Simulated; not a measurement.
Rg, configuration [Rn] 5f14 6d10 7s0.75 7p0.25 (fractional occupations, a model configuration). Method: Dirac Kohn-Sham, BLYP, spin-unpolarised, spherical densities, finite nucleus; open shells fill j = l - 1/2 first; Fermi nuclear charge, rms radius 6.05 fm (estimated from 0.836 A^(1/3) + 0.57 fm); computed with a radial shooting solver on a logarithmic mesh with Libxc functionals.

Radial electron density D(r) = 4 pi r^2 rho(r):

r (bohr),D(r) (e/bohr)
0.001053,73.48
0.001246,86.30
0.001485,101.2
0.001757,116.5
0.002078,132.6
0.002458,148.9
0.002908,164.6
0.003468,179.3
0.004102,190.5
0.004853,197.8
0.00574,200.3
0.006845,197.4
0.008097,190.2
0.009579,180.5
0.01133,171.6
0.0134,167.2
0.01598,171.1
0.01891,183.6
0.02237,201.5
0.02646,217.9
0.03155,224.5
0.03732,216.6
0.04415,199.6
0.05222,186.8
0.06178,190.8
0.07367,211.5
0.08714,227.5
0.1031,218.8
0.1219,187.3
0.1454,159.8
0.172,161.7
0.2035,176.5
0.2407,169.2
0.2847,130.9
0.3395,88.37
0.4016,72.18
0.4751,72.97
0.562,69.87
0.6702,55.99
0.7928,40.63
0.9378,29.24
1.109,21.60
1.312,15.86
1.565,11.00
1.851,7.364
2.19,4.648
2.59,2.729
3.089,1.417
3.654,0.6788
4.322,0.2882
5.113,0.1075
6.048,0.03523
7.212,0.009677
8.532,0.002540
10.09,0.0005894
11.94,0.0001142

D(r) has 5 maxima, at r = 0.00574, 0.0313, 0.0900, 0.213, 0.494 bohr, and minima at 0.0136, 0.0548, 0.156, 0.421 bohr, inside which lie 2.24, 10.54, 30.38, 63.57 electrons.

The run behind this took 0.24 s on one thread of Arm Neoverse V1. The host was shared, so the time is rough.
